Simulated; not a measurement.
Reactions of B2H6Si (`BB[SiH3]`).

Program: an electronic-structure code. Geometries: PBE0-D4/def2-TZVP. ΔE: electronic, gas phase. CCSD(T)/CBS is the MP2 limit (def2-TZVPP, def2-QZVPP) plus CCSD(T) − MP2 in def2-TZVPP, frozen cores. This one scheme is used for every species. For Ga, Ge outer-core shells are correlated without core-valence functions, which leaves a few kJ/mol of doubt a bond. Scalar relativity is left out up to krypton. Each species was taken in one conformer, which may not be the lowest.

Question: Order these by ΔE at CCSD(T)/CBS, lowest first. (An estimate is asked.)
A. `BB[SiH3]` + HCl → `[SiH3]BCl` + BH₃
B. `BB[SiH3]` + `[NH2][GeH]([OH])[CH2]Cl` → `BB(N)[SiH3]` + `[OH][GeH2][CH2]Cl`
C. `BB[SiH3]` + `C/N=C/O` → `BN=CO` + `CB[SiH3]`
D. `BB[SiH3]` + `[OH][AlH][SH]` → `BB([SiH3])S` + `[OH][AlH2]`
E. `BB[SiH3]` + `[SiH3]C[CH2][GaH2]` → `[SiH3][BH][GaH2]` + `BCC[SiH3]`

Answer: C (-39.7 kcal/mol), B (-23.3 kcal/mol), A (-19.1 kcal/mol), E (+0.1 kcal/mol), D (+5.3 kcal/mol).

Largest T1 diagnostic: 0.016, for `BB([SiH3])S`.

Wall-clock times of runs on species here: PBE0-D4/def2-TZVP vibrational analysis (14 runs), 1.5 s to 3.8 min each. They ran on 2 to 4 threads of various AMD EPYC, Arm Neoverse and Intel Xeon processors (where recorded). Some shared hosts; development build.
